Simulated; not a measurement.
Reactions of ClHSZn (`[SH][Zn][Cl]`).

Calculated with an electronic-structure code (gas phase, PBE0-D4/def2-TZVP geometries, no zero-point term in ΔE). CCSD(T)/CBS adds triple-zeta CCSD(T) − MP2 to the extrapolated MP2 energy (def2 sets, frozen cores). This one scheme is used for every species. For Br outer-core shells are correlated without core-valence functions, which leaves a few kJ/mol of doubt a bond. Scalar relativity is left out up to krypton. Each species was taken in one conformer, which may not be the lowest.

Order these by ΔE at CCSD(T)/CBS, lowest first. (Estimate.)
A. `[SH][Zn][Cl]` + `FB[SiH2][SiH3]` → `[F][Zn][Cl]` + `[SiH3][SiH2]BS`
B. `[SH][Zn][Cl]` + `CNC` → `C[N](C)[Zn][Cl]` + H₂S
C. `[SH][Zn][Cl]` + HBr → `[Cl][Zn][Br]` + H₂S
D. `[SH][Zn][Cl]` + `CCO` → `CC[O][Zn][Cl]` + H₂S

C (-52.4 kJ/mol), A (+55.0 kJ/mol), D (+66.7 kJ/mol), B (+92.0 kJ/mol).

Largest T1 diagnostic: 0.016, for `[F][Zn][Cl]`.

Wall-clock times of runs on species here: PBE0-D4/def2-TZVP vibrational analysis (10 runs), 2.9 s to 3.3 min each. They ran on 2 to 8 threads of various AMD EPYC and Arm Neoverse processors (where recorded). Some shared hosts; development build.
